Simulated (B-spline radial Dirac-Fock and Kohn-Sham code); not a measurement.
Magnetic form factor of the 5f shell of No⁷⁺

System: No⁷⁺ in the configuration [Rn] 5f9.

Input file task.json (cfg lists n, l and occupation; rrms is the nuclear radius in fm):

```json
{"items": [{
  "Z": 102,
  "q": 7,
  "cfg": [[1, 0, 2], [2, 0, 2], [2, 1, 6], [3, 0, 2], [3, 1, 6], [3, 2, 10], [4, 0, 2], [4, 1, 6], [4, 2, 10], [4, 3, 14], [5, 0, 2], [5, 1, 6], [5, 2, 10], [5, 3, 9], [6, 0, 2], [6, 1, 6]],
  "A": 259,
  "rrms": 5.8989,
  "do": ["scatter"],
  "s": [0.0, 0.08, 0.1, 0.13, 0.16, 0.19, 0.24, 0.29, 0.36, 0.45, 0.56, 0.69, 0.85, 1.05, 1.3, 1.61, 1.99, 2.46, 3.04, 3.76, 4.64, 5.74, 7.1],
  "pz": [0, 0.1, 0.2, 0.3, 0.4, 0.5, 0.6, 0.8, 1.0, 1.2, 1.4, 1.6, 1.8, 2.0, 2.5, 3.0, 4.0, 5.0, 7.0, 10.0, 15.0, 20.0, 30.0, 40.0, 60.0, 100.0],
  "hv_scatter": [5000, 8047.8, 17479.3, 20000, 50000, 100000, 500000, 1000000]
}]}
```

Command: `python xray_run.py task.json out`

Method: Dirac-Fock orbitals of the configuration average with a finite nucleus. Computed with a radial atomic solver. ⟨j_K⟩ is the integral of the 5f radial density with the spherical Bessel function j_K(4πsr), s = sin θ/λ.

Hund's rules give S = 5/2, L = 5, J = 15/2 for 5f9, so g = 1.333, and the dipole approximation is F = ⟨j0⟩ + C₂⟨j2⟩ with C₂ = (2 − g)/g = 0.500.

| s (Å⁻¹) | ⟨j0⟩ | ⟨j2⟩ | ⟨j4⟩ | ⟨j6⟩ | F (dipole) |
| --- | --- | --- | --- | --- | --- |
| 0 | 1.0000 | 0.0000 | 0.0000 | 0.0000 | 1.0000 |
| 0.08 | 0.9567 | 0.0171 | 0.0001 | 0.0000 | 0.9653 |
| 0.1 | 0.9332 | 0.0263 | 0.0003 | 0.0000 | 0.9464 |
| 0.13 | 0.8898 | 0.0430 | 0.0008 | 0.0000 | 0.9113 |
| 0.16 | 0.8378 | 0.0624 | 0.0018 | 0.0000 | 0.8691 |
| 0.19 | 0.7791 | 0.0837 | 0.0033 | 0.0001 | 0.8210 |
| 0.24 | 0.6711 | 0.1206 | 0.0077 | 0.0003 | 0.7314 |
| 0.29 | 0.5577 | 0.1557 | 0.0145 | 0.0009 | 0.6356 |
| 0.36 | 0.4036 | 0.1956 | 0.0283 | 0.0027 | 0.5014 |
| 0.45 | 0.2340 | 0.2236 | 0.0512 | 0.0073 | 0.3458 |
| 0.56 | 0.0887 | 0.2210 | 0.0807 | 0.0173 | 0.1992 |
| 0.69 | 0.0005 | 0.1814 | 0.1070 | 0.0335 | 0.0911 |
| 0.85 | -0.0251 | 0.1137 | 0.1177 | 0.0542 | 0.0318 |
| 1.05 | -0.0042 | 0.0437 | 0.1019 | 0.0710 | 0.0177 |
| 1.3 | 0.0255 | 0.0015 | 0.0630 | 0.0719 | 0.0263 |

Radial moments of the shell: ⟨r²⟩ = 0.9378, ⟨r⁴⟩ = 1.476, ⟨r⁶⟩ = 3.634 in powers of bohr.
